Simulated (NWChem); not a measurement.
```
           SMILES    formula  geometry optimised at
-  --------------  ---------  ---------------------
A  C1C[SiH2]C=1Cl   C3H5ClSi          PBE0/def2-SVP
B        N[SiH2]O     SiNH5O          PBE0/def2-SVP
C   C=C[SiH](O)Cl  C2H5ClOSi          PBE0/def2-SVP
D     N[SiH]1OCO1   CH5NO2Si    PBE-D3(BJ)/def2-SVP
```

### Question
Rank by solvation free energy in water, lowest first, as NWChem gives it at M06-2X/def2-SVP with SMD on gas-phase geometries. Flexible species stand in one conformer each, which need not be the lowest.

### Answer
D (-7.4 kcal/mol), B (-5.5 kcal/mol), C (-3.3 kcal/mol), A (1.2 kcal/mol)
